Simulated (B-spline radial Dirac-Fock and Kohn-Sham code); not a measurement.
Calculated with a radial atomic solver, using relaxed Dirac-Fock hole states (ΔSCF) with Breit and QED corrections and a finite nucleus. Free atoms and ions in their tabulated ground configurations, energies from the vacuum level.

Q: Order these levels by binding energy, lowest first.
A. U 5d5/2
B. Nd³⁺ 4d5/2
C. Kr⁺ 3d3/2
D. Cs 4p1/2
E. Np 5d3/2
F. Np⁵⁺ 5d3/2

A: A (104.0 eV), C (106.4 eV), E (118.6 eV), B (157.7 eV), F (177.3 eV), D (190.9 eV).

Q: Order these levels by binding energy, lowest first.
A. Sb⁷⁺ 2p3/2
B. At⁶⁺ 3d3/2
C. Os⁺ 3s
D. Lr⁵⁺ 4s
E. Fm³⁺ 3d5/2
F. Bk⁶⁺ 3d3/2

A: D (2260.0 eV), B (2984.9 eV), C (3077.1 eV), A (4255.2 eV), F (4452.8 eV), E (4531.9 eV).
